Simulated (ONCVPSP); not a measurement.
## Cutoff test, niobium (Nb), ONCV

Nb (Z = 41), optimised norm-conserving Vanderbilt (ONCV), made with ONCVPSP 4.0.1 (PBEsol, fully relativistic). Core [Ar] 3d10, reference 4s2 4p6 4d5. Waves: 4s: rc 1.35 bohr, ncon 4, nbas 8, qcut 6 1/bohr, 1 projector; 4p: rc 1.90 bohr, ncon 4, nbas 8, qcut 6.9 1/bohr, 2 projectors, debl 2.4 Ha; 4d: rc 2.95 bohr, ncon 5, nbas 10, qcut 5.1 1/bohr, 3 projectors, debl 2.4 Ha. Local part: polynomial inside 1.10 bohr (lpopt 4, dvloc0 2 Ha). Core correction: Teter function, fcfact 4.5, rcfact 1.5.

Open shells are filled in proportion to 2j + 1.

For each optimised wave give the share of its norm inside rc, the residual kinetic energy above qcut (Ha) and the cutoffs (Ha) for errors of 10, 1, 0.1 and 0.01 mHa per electron.

```
               wave  norm inside rc  residual KE  10 mHa  1 mHa  0.1 mHa  0.01 mHa
                 4s           0.716      3.1e-03    15.3   42.7     92.5     116.5
           4p j=3/2           0.881      6.2e-07     8.2   10.5     12.5      19.3
p projector 2 j=3/2           0.094      4.7e-06     7.7   10.2     17.2      22.5
           4p j=1/2           0.895      4.1e-07     8.7   11.2     13.3      15.7
p projector 2 j=1/2           0.098      4.3e-06     8.0   10.6     14.6      22.2
           4d j=5/2           0.736      7.5e-06     7.8    9.8     11.3      13.4
d projector 2 j=5/2           0.222      3.4e-04    10.2   12.1     22.7      51.1
d projector 3 j=5/2           0.158      7.9e-03    12.8   21.5     59.7      66.6
           4d j=3/2           0.749      8.0e-06     7.8    9.9     11.4      13.6
d projector 2 j=3/2           0.222      3.6e-04    10.2   12.1     23.6      51.2
d projector 3 j=3/2           0.159      8.2e-03    12.8   22.3     60.0      66.7
```

The occupied waves need 43 Ha and 93 Ha for 1 and 0.1 mHa. 2 of 4 tests not solved or not reliable.

The ONCVPSP run behind this took 7.8 s of wall time on one thread (processor not recorded).
